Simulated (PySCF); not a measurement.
Excitation energy of At⁺ by level of theory

At⁺ [Xe] 4f14 5d10 6s2 6p4 (3P) → At⁺ [Xe] 4f14 5d10 6s2 6p3 6d1 (5D), as a difference of total energies. Calculation: PySCF 2.14, in aug-cc-pwCVTZ-PP with ECP60MDF; scalar relativity through the core potential. Correlated levels: valence: 5s2 5p6 5d10 frozen. The calculations carry no spin-orbit coupling.

```tsv
method	excitation energy (eV)
UHF	9.179
MP2 (valence)	9.608
SCS-MP2 (valence)	9.777
CCSD (valence)	9.691
CCSD(T) (valence)	9.707
```

How much does correlation contribute at CCSD(T) (valence)?

9.707 − (9.179) = 0.528 eV, measured against UHF.

Spin-orbit coupling is strong in these open shells (close to jj coupling). The scalar numbers leave it out and a first-order estimate fails, so it can dominate the gap to the real levels.

The promoted electron is Rydberg-like, and one or two diffuse shells describe it only roughly, which tends to raise the upper state.
